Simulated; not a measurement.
## Cost against result

Saddle point of C₂H₁₁AsSi, closed shell (C₂H₈Si (C[SiH2]C) + AsH₃ → C₂H₉AsSi ([CH3][SiH]([CH3])[AsH2]) + H₂; bonds formed: Si1–As7, H2–H6; bonds broken: Si1–H2, H6–As7), PBE0-D4/def2-TZVP structure:

```
atom    x (Å)    y (Å)    z (Å)
 Si1  -0.2232  -0.0947  -0.4037
  H2   0.7839  -0.1395   1.0736
  C3  -1.5940   1.0165   0.2172
  C4  -0.6115  -1.9231  -0.1961
  H5  -0.0749   0.0815  -1.8777
  H6   1.4871   0.5273   1.4388
 As7   2.0162   1.3916   0.0229
  H8  -1.4058   2.0582  -0.0472
  H9  -2.5422   0.7154  -0.2371
 H10  -1.7000   0.9514   1.3022
 H11  -0.8628  -2.1652   0.8384
 H12  -1.4501  -2.2029  -0.8413
 H13   0.2487  -2.5321  -0.4859
 H14   3.1820   2.2334  -0.5889
 H15   2.7467   0.0823  -0.2151
```

Barriers are electronic and count from the start structure reached by relaxing down the imaginary mode.

Basis: as named in each row; cores frozen in the correlated methods. Filled d shells of the heavier atoms are correlated. The def2 sets are not built for correlating such inner shells, so the correlated values are less sure here. B3LYP uses VWN-RPA correlation. Extrapolation: Hartree–Fock as exp(−7.88 √X), correlation as X^−2.97.

Times are rough, for one single point on 8 threads of a shared host (Intel Xeon).

The estimate by CCSD(T) at an estimated basis limit (MP2 extrapolated from triple and quadruple zeta, plus CCSD(T) − MP2 in triple zeta) is 2.656 eV.

```tsv
method	basis	time (s)	barrier (eV)	method less estimate
HF	STO-3G	under 1	5.357	2.701
PBE-D4	STO-3G	under 1	3.352	0.696
SPW92	def2-SVP	1	1.871	-0.785
PBE-D4	def2-SVP	1	2.142	-0.514
B3LYP-D4	6-31G	2	2.592	-0.064
PBE0-D4	def2-SVP	2	2.447	-0.209
SPW92	def2-TZVPP	3	1.856	-0.800
BLYP-D4	def2-TZVPP	3	2.342	-0.314
PBE-D4	def2-TZVPP	4	2.115	-0.541
B3LYP-D4	def2-TZVPP	5	2.568	-0.088
r2SCAN-D4	def2-TZVPP	6	2.362	-0.294
PBE0-D4	def2-TZVPP	6	2.405	-0.251
BHLYP-D4	def2-TZVPP	6	2.925	0.269
wB97M-V	def2-SVP	6	2.737	0.081
CAM-B3LYP-D4	def2-TZVPP	6	2.784	0.128
r2SCAN0-D4	def2-TZVPP	7	2.558	-0.098
RPA on PBE	def2-TZVPP	8	2.765	0.109
B2PLYP	def2-TZVPP	10	2.705	0.049
PBE-QIDH	def2-TZVPP	10	2.652	-0.004
B97M-V	def2-TZVPP	11	2.487	-0.169
wB97X-V	def2-TZVPP	11	2.820	0.164
wB97M-V	def2-TZVPP	12	2.714	0.058
CCSD(T)	def2-SVP	13	2.947	0.291
MP2	def2-QZVPP	49	2.606	-0.050
CCSD(T)	def2-TZVPP	270	2.738	0.083
```

All methods are single points on the PBE0-D4 structures.

T1 diagnostic: at most 0.011.

Labels in which every atom is bracketed show which atoms are joined, not bond orders.
